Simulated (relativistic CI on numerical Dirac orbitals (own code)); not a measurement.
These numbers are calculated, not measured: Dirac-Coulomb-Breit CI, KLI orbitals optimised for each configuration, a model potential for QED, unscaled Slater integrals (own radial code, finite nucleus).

The strongest absorption lines from the ground level of an ion, among the configurations computed and to levels below about 49600 eV (vacuum wavelength in Å, gf): 0.2589 (0.18), 0.3163 (0.058), 0.3179 (0.71), 0.3529 (0.12), 0.3544 (0.37), 0.3546 (0.066), 0.8550 (0.44), 0.8554 (0.86).

Problem. Which ion is it?
A. Lv¹⁰⁹⁺
B. Lv¹¹¹⁺
C. Lv¹¹³⁺
D. Cf⁹³⁺

Solution. B. Lv¹¹¹⁺ has 5 electrons and the ground level 2s²2p ²P°1/2; the strongest line goes to 2s2p² ²D3/2. The pattern of lines fixes the number of electrons, and along that sequence the line energies rise steadily with the charge (about as its square where n changes within one kind of shell, about linearly where n is kept but much faster in heavy ions where fine structure, which grows about as Z⁴, sets the gap, and irregularly where shells cross), which fixes Z. Configurations outside the model, such as inner-shell arrays, can give stronger lines. At this charge energies of transitions that change n are usually good to better than 1 %, and those within a shell (Δn = 0) to a few per cent.

LS names give the leading component of a level, which can be under half, so a name can repeat, a term be missing and a line seem to break the LS rules.

Cost: the calculation behind this took 0.42 s (wall time) on one thread (processor not recorded).
